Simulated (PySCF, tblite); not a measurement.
Isomers of C6H13N. Method: GFN2-xTB as coded in tblite; computed harmonic values from a numerical Hessian at the method's own geometry, unscaled. Errors from tens to a few hundred cm⁻¹ against measured bands are possible. One conformer each.

Electronic energies: PBE0/pcSseg-1 single points on the GFN2-xTB geometries (PySCF, gas phase).

```
         SMILES  electronic energy, lowest = 0 (kcal/mol)
     C=CN(C)CCC                                       8.5
   C=NCC(C)(C)C                                       4.0
[H]/N=C\CCC(C)C                                       0.0
      CCNCC1CC1                                      12.4
```

Question: How do GFN2-xTB zero-point energies change the relative energies?

Answer: 
```
         SMILES  ZPE (kcal/mol)  of it from modes above 1550 cm⁻¹  electronic (kcal/mol)  with ZPE, lowest = 0 (kcal/mol)  lowest mode (cm⁻¹)  rings
[H]/N=C\CCC(C)C           112.9                              58.6                    0.0                              0.0                  39      0
   C=NCC(C)(C)C           111.7                              58.3                    4.0                              2.8                  75      0
     C=CN(C)CCC           112.2                              58.5                    8.5                              7.8                  66      0
      CCNCC1CC1           113.2                              56.2                   12.4                             12.8                  55      1
```

The zero-point energies span 1.5 kcal/mol, from `C=NCC(C)(C)C` to `CCNCC1CC1`. The order is unchanged.

Question: And how do the electronic energies of GFN2-xTB itself compare?

Answer: `[H]/N=C\CCC(C)C` 2.4; `C=NCC(C)(C)C` 0.0; `C=CN(C)CCC` 0.9; `CCNCC1CC1` 6.4 kcal/mol, lowest = 0. Against the energies above, taken from the same isomer `[H]/N=C\CCC(C)C`, the largest difference is 10.0 kcal/mol.

Question: What do entropy and thermal enthalpy add at 298.15 K and 1 bar (rigid rotor, harmonic oscillator, one conformer each)?

Answer: 
```tsv
SMILES	point group	symmetry number	S (cal/(mol K))	H − H(0) (kcal/mol)	ZPE + H − H(0) − TS (kcal/mol)
[H]/N=C\CCC(C)C	C1	1	92.8	6.24	91.4
C=NCC(C)(C)C	C1	1	91.0	6.32	90.9
C=CN(C)CCC	C1	1	92.4	6.34	91.0
CCNCC1CC1	C1	1	90.4	5.92	92.2
```

Wall time of the runs with 20 atoms in the input, where recorded: PBE0/pcSseg-1 NMR shielding in PySCF (4 runs), 30 to 56 s each. They ran on one thread of various Arm Neoverse processors (where recorded). Some hosts were shared, so the times are rough.
